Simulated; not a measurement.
C$_{2}$H$_{4}$FNOSi, SMILES `C[SiH](F)N=C=O`. Charge 0, multiplicity 1.

```xyz
10

C    -0.5800    1.3051   -0.7602
Si   -0.2547    0.1577    0.6431
F     0.6567    0.8888    1.7295
N     0.5962   -1.2090    0.0840
C     1.2063   -2.2363    0.0863
O     1.8009   -3.2347    0.0442
H     0.3563    1.6175   -1.2281
H    -1.1083    2.1969   -0.4151
H    -1.1948    0.8140   -1.5184
H    -1.4786   -0.3001    1.3346
```

Task: What are the harmonic wavenumbers in cm⁻¹ at PBE0-D4/def2-TZVP (finite differences of forces, unscaled)? (An estimate is asked.)

Result: The calculation gave: 27, 41, 151, 213, 276, 321, 585, 639, 649, 702, 753, 777, 847, 900, 934, 1287, 1443, 1444, 1523, 2255, 2422, 3055, 3142, 3145.

Task: Is this a minimum?

Result: Yes, all 24 modes are real.

Task: Give the ideal-gas thermochemistry at 298.15 K and 1 bar (rigid rotor, harmonic oscillator; point group C1, symmetry number 1).

Result: Zero-point energy 164.7 kJ/mol; H(298) − E = 186.9 kJ/mol; entropy 371.8 J/(mol·K), of which translation 166.9, rotation 115.7, vibration 89.1; G(298) − E = 76.1 kJ/mol. Modes under 100 cm⁻¹ are hindered rotations or soft bends, so the harmonic entropy is rough.

Task: Rotational constants (cm⁻¹)?

Result: 0.2067, 0.05071, 0.04341.

Wall times of runs on this molecule (10 atoms): PBE0-D4/def2-TZVP relaxation, 67 s; PBE0-D4/def2-TZVP vibrational analysis, 2.2 min. They ran on 4 threads of Arm Neoverse V2. The hosts were shared with other jobs. The program was a development build.
